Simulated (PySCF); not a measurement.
The PySCF input:
```python
from pyscf import gto, scf
from pyscf.prop import polarizability

mol = gto.Mole()
mol.atom = '''
    Si    1.75282226    1.02335326   -0.11088822
    S     0.59355438   -0.70543197    0.43825630
    B    -1.10330733   -0.40503890   -0.03913501
    C    -2.16574486   -1.53570196    0.25625903
    C    -1.54033751    0.94726237   -0.73441722
    H     1.23088695    2.19205725    0.58886196
    H     1.68119027    1.20686043   -1.55635500
    H     3.08464979    0.65581173    0.33776717
    H    -2.64938181   -1.86244816   -0.66421871
    H    -2.96396679   -1.15927751    0.89587790
    H    -1.74305561   -2.41423687    0.73744644
    H    -2.60148667    0.97401539   -0.97269622
    H    -1.32843029    1.80764104   -0.09900643
    H    -0.99375679    1.11537485   -1.66271889
'''
mol.basis = '6-31g'
mol.verbose = 4
mol.build()

mf = scf.RHF(mol)
mf.kernel()
alpha = mf.Polarizability().polarizability()[2, 2]
print('alpha_zz =', alpha)
```

Question: Predict the nuclear repulsion energy from HF/6-31G, polarisability run with PySCF.

Answer: 267.5008 Eh

Question: Predict the number of basis functions from HF/6-31G, polarisability.

Answer: 71

Question: What HOMO-LUMO gap does HF/6-31G, polarisability give?

Answer: 13.50 eV

Question: Predict the dipole moment from HF/6-31G, polarisability.

Answer: 2.30 D

Question: What Mulliken (on the basis functions themselves) charges in atom order does HF/6-31G, polarisability give?

Answer: Si1 0.86, S2 -0.39, B3 0.51, C4 -0.73, C5 -0.76, H6 -0.18, H7 -0.18, H8 -0.17, H9 0.16, H10 0.16, H11 0.18, H12 0.17, H13 0.17, H14 0.17
